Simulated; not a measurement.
Results of a calculation; reference values are marked as such.
Cm3+, 93 electrons, occupied as [Rn] 5f6 7f1 (not the ground configuration). Level of theory: scalar-relativistic Kohn-Sham, r2SCAN, spin-polarised, spherical densities, finite nucleus; open shells are filled with parallel spins first (spin-orbit coupling, left out, can overturn this in heavy ions); meta-GGA in the generalised Kohn-Sham scheme; Fermi nuclear charge, rms radius 5.8153 fm (a radial shooting solver on a logarithmic mesh with Libxc functionals).

Unscreened Slater integrals over Kohn-Sham orbitals (cm^-1). They are taken over the spin-up orbitals.

integral,value
"F0(7f,7f)",24869
"F2(7f,7f)",12848
"F4(7f,7f)",8923.2
"F6(7f,7f)",6862.9
"F0(7f,5f)",35632
"F2(7f,5f)",4052.6
"F4(7f,5f)",1686.3
"F6(7f,5f)",1058.5
"G0(7f,5f)",1089.0
"G2(7f,5f)",1287.3
"G4(7f,5f)",1024.3
"G6(7f,5f)",810.39
"F0(7f,6p)",34914
"F2(7f,6p)",5605.3
"G2(7f,6p)",1453.9
"G4(7f,6p)",1140.1
"F0(7f,6s)",35291
"G3(7f,6s)",600.16
"F0(5f,5f)",175230
"F2(5f,5f)",88070
"F4(5f,5f)",57761
"F6(5f,5f)",42489
"F0(5f,6p)",139960
"F2(5f,6p)",62604
"G2(5f,6p)",39862
"G4(5f,6p)",29928
"F0(5f,6s)",158780
"G3(5f,6s)",49473
"F0(6p,6p)",124070
"F2(6p,6p)",68260
"F0(6p,6s)",134370
"G1(6p,6s)",84288
"F0(6s,6s)",149300

Derived for the open shells (J is the average intra-shell exchange parameter used in DFT+U). 5f: F4/F2 = 0.656, F6/F2 = 0.482, J = (286 F2 + 195 F4 + 250 F6)/6435 = 7315 cm^-1. 7f: F4/F2 = 0.695, F6/F2 = 0.534, J = (286 F2 + 195 F4 + 250 F6)/6435 = 1108 cm^-1.

Time and hardware: the run behind this took 0.47 s (wall time) on one thread (processor not recorded).
